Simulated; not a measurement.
`C=C(C)[AsH2]` and `C=C(C)[SiH2][SiH3]` differ in one atom or group.

PBE0-D4/def2-TZVP geometries, multiplicity 1. Each molecule was computed in one conformer, which needn't be the lowest.

Scalar relativity is left out up to krypton.

```tsv
property	`C=C(C)[AsH2]`
LUMO energy (PBE0/def2-TZVPP) / eV	-0.16
HOMO energy (ωB97M-V/def2-TZVPP) / eV	-9.50
HOMO energy (PBE/def2-TZVPP) / eV	-6.21
LUMO energy (ωB97M-V/def2-TZVPP) / eV	1.91
LUMO energy (B3LYP/def2-TZVPP) / eV	-0.38
zero-point energy (PBE0-D4/def2-TZVP) / kJ/mol	225.9
```

**Question.** Give the same properties after the change, and the shifts. (Best estimate.)

**Answer.** Computed: 
```json
{"property": "LUMO energy (PBE0/def2-TZVPP) / eV", "`C=C(C)[SiH2][SiH3]`": "-0.40", "shift": "-0.24"}
{"property": "HOMO energy (ωB97M-V/def2-TZVPP) / eV", "`C=C(C)[SiH2][SiH3]`": "-9.52", "shift": "-0.02"}
{"property": "HOMO energy (PBE/def2-TZVPP) / eV", "`C=C(C)[SiH2][SiH3]`": "-6.35", "shift": "-0.14"}
{"property": "LUMO energy (ωB97M-V/def2-TZVPP) / eV", "`C=C(C)[SiH2][SiH3]`": "1.59", "shift": "-0.32"}
{"property": "LUMO energy (B3LYP/def2-TZVPP) / eV", "`C=C(C)[SiH2][SiH3]`": "-0.59", "shift": "-0.21"}
{"property": "zero-point energy (PBE0-D4/def2-TZVP) / kJ/mol", "`C=C(C)[SiH2][SiH3]`": "294.0", "shift": "68.1"}
```

With PBE0 the HOMO falls by 0.09 eV and the LUMO falls by 0.24 eV, so the gap narrows by about 0.15 eV. PBE moves the HOMO by -0.14 eV and ωB97M-V by -0.02 eV. The zero-point energy changes by 68.1 kJ/mol with +12 modes.

Positive LUMOs are unbound, so they and the gaps depend on the basis.

B3LYP here is the variant with VWN-RPA as its local correlation; programs differ in this.

Wall times of runs on species here (11 to 15 atoms): PBE0-D4/def2-TZVPP single point (2 runs), 4.2 to 4.8 s each; B97M-V/def2-TZVPP single point (2 runs), 11 to 14 s each; wB97M-V/def2-TZVPP single point (2 runs), 15 to 18 s each; PBE0-D4/def2-TZVP relaxation (2 runs), 28 to 82 s each; PBE0-D4/def2-TZVP vibrational analysis (2 runs), 3.3 to 4.9 min each. They ran on 4 threads of Arm Neoverse V2 (where recorded). Some hosts were shared, so the times are rough. The program was a development build.
